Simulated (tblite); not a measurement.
C₆H₃N₂O (doublet state).
Cartesian coordinates in Å at the GFN2-xTB level; atoms count from 1:
```
atom  x, y, z in Å
N1    -2.9003   -0.5147    0.1396
C2    -1.8903    0.1705    0.0321
C3    -0.5021   -0.2866    0.0452
C4    -0.0375   -1.5673    0.1805
O5     1.2989   -1.5911    0.1451
C6     1.7300   -0.3359   -0.0126
C7     0.6713    0.5306   -0.0829
C8     0.6970    1.9243   -0.2452
N9     0.6763    3.0624   -0.3760
H10   -1.9648    1.2641   -0.0916
H11   -0.5641   -2.4929    0.3027
H12    2.7869   -0.1640   -0.0628
```

Calculated harmonic vibrations of the isolated species, GFN2-xTB (tblite), most abundant isotopes, no scaling. This tight-binding method is rough: wavenumbers can miss measured ones by several per cent, in bad cases by 10 to 20. One conformer, not necessarily the lowest. Open shells enter through the occupations alone, without spin polarisation, and single modes of such species can be off by tens of per cent.

Harmonic wavenumbers (cm⁻¹): 102.7, 105.4, 152.3, 211.8, 253.8, 408.5, 481.3, 534.4, 577.2, 599.0, 640.6, 720.0, 766.8, 787.1, 816.2, 869.1, 1052.9, 1110.8, 1129.2, 1152.5, 1216.1, 1260.0, 1347.1, 1504.5, 1554.4, 1782.3, 2383.1, 2760.3, 3176.6, 3180.6.

A = 2178, B = 1744, C = 968.3 MHz; mass 119.025 u (most abundant isotopes); point group Cs, symmetry number 1; spin multiplicity 2.

Problem. What is the zero-point energy?

Solution. ½Σν̃ = 16318 cm⁻¹ = 46.66 kcal/mol.

Problem. Entropy at 273.15 K, 1 bar (ideal gas, RRHO, classical rotation)?

Solution. Translation 39.83, rotation 28.60, vibration 16.32, spin (R ln 2) 1.38: S = 86.1 cal/(mol K).

Problem. And Cp and H(273.15 K) − H(0)?

Solution. Cp = 27.57 cal/(mol K), of which vibrations give 19.62 (their classical limit is 30 R = 59.6); H(273.15 K) − H(0) = 4.72 kcal/mol without the zero-point energy, 2.55 from vibrations.

Problem. How do the functions run with temperature in this model?

Solution. 
```
 T (K)  S (cal/(mol K))  Cp (cal/(mol K))  H − H(0) (kcal/mol)  G − H(0) (kcal/mol)  ln q(vib)
   150             72.7              18.3                 1.90                -9.00       1.46
   250             83.8              25.8                 4.10               -16.84       3.12
298.15             88.6              29.4                 5.43               -20.99       3.95
   400             98.2              36.0                 8.78               -30.51       5.73
   600            114.7              45.4                16.99               -51.85       9.21
   900            134.8              53.5                31.93               -89.41      14.09
```

q(vib) and H(0) count from the zero-point level.

Problem. Which modes carry the vibrational entropy at 273.15 K?

Solution. 102.7 cm⁻¹: 3.23; 105.4 cm⁻¹: 3.18; 152.3 cm⁻¹: 2.48; 211.8 cm⁻¹: 1.87; 253.8 cm⁻¹: 1.55; 408.5 cm⁻¹: 0.81 cal/(mol K); the other 24 give 3.20 together.

Hindered rotation and anharmonicity are outside this model. Other conformers, if any are populated, would add a mixing term that is left out.

Cost: the GFN2-xTB harmonic vibrations run behind this (12 atoms in its input) took 0.25 s (wall time) on one thread of Arm Neoverse V2, with a peak memory of 0.18 GiB. The host was shared, so the time is rough.
